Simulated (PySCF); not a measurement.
# `C1([Se]C)=CC=CC1=C1C=C1`, C9H8Se

Molfile (atoms numbered from 1):
```
C9H8Se
     RDKit          3D

 18 19  0  0  0  0  0  0  0  0999 V2000
    2.8843   -0.3936   -0.0406 C   0  0  0  0  0  0  0  0  0  0  0  0
    1.1244   -1.1943   -0.0008 Se  0  0  0  0  0  2  0  0  0  0  0  0
    0.1137    0.3732   -0.2872 C   0  0  0  0  0  0  0  0  0  0  0  0
    0.5266    1.6697   -0.4501 C   0  0  0  0  0  0  0  0  0  0  0  0
   -0.6448    2.5046   -0.6396 C   0  0  0  0  0  0  0  0  0  0  0  0
   -1.7692    1.7321   -0.5941 C   0  0  0  0  0  0  0  0  0  0  0  0
   -1.3449    0.3596   -0.3714 C   0  0  0  0  0  0  0  0  0  0  0  0
   -2.1286   -0.7376   -0.2609 C   0  0  0  0  0  0  0  0  0  0  0  0
   -2.2943   -2.1395   -0.0745 C   0  0  0  0  0  0  0  0  0  0  0  0
   -3.3848   -1.4018   -0.2453 C   0  0  0  0  0  0  0  0  0  0  0  0
    2.9859    0.3430    0.7679 H   0  0  0  0  0  0  0  0  0  0  0  0
    3.6085   -1.2053    0.1088 H   0  0  0  0  0  0  0  0  0  0  0  0
    3.0623    0.0841   -1.0135 H   0  0  0  0  0  0  0  0  0  0  0  0
    1.5545    2.0306   -0.4415 H   0  0  0  0  0  0  0  0  0  0  0  0
   -0.6140    3.5841   -0.7939 H   0  0  0  0  0  0  0  0  0  0  0  0
   -2.8035    2.0567   -0.7016 H   0  0  0  0  0  0  0  0  0  0  0  0
   -1.8452   -3.1162    0.0925 H   0  0  0  0  0  0  0  0  0  0  0  0
   -4.4693   -1.3512   -0.3181 H   0  0  0  0  0  0  0  0  0  0  0  0
  1  2  1  0
  2  3  1  0
  3  4  2  0
  4  5  1  0
  5  6  2  0
  6  7  1  0
  7  8  2  3
  8  9  1  0
  9 10  2  0
  7  3  1  0
 10  8  1  0
  1 11  1  0
  1 12  1  0
  1 13  1  0
  4 14  1  0
  5 15  1  0
  6 16  1  0
  9 17  1  0
 10 18  1  0
M  END
```

The calculation used quadratic response CAM-B3LYP/aug-cc-pVDZ first hyperpolarisability, Taylor convention, gas phase (PySCF 2.14.0). Geometry: PBE0-D3(BJ)/def2-SVP.

The calculation is non-relativistic, which matters for the atoms heavier than Zn.

(1) Give the tensor of the static β(0;0,0) in the axes of these coordinates.

## Answers

(1) In au, Taylor convention; rows are the first index (the induced dipole):
|  | xx | yy | zz | xy | xz | yz |
| --- | --- | --- | --- | --- | --- | --- |
| x | +193.6 | +87.3 | +23.1 | -63.1 | +18.0 | -14.3 |
| y | -63.1 | +52.2 | +37.4 | +87.3 | -14.3 | +9.0 |
| z | +18.0 | +9.0 | -15.9 | -14.3 | +23.1 | +37.4 |

Norm of βᵢ = ⅓ Σⱼ (βᵢⱼⱼ + βⱼᵢⱼ + βⱼⱼᵢ): 305.4 au, hyper-Rayleigh value 122.7 au.

Cost: the PySCF run behind this (18 atoms in its input) took 2.5 min on one thread of Arm Neoverse V1, with a peak memory of 1.5 GiB. The host was shared, so the time is rough.
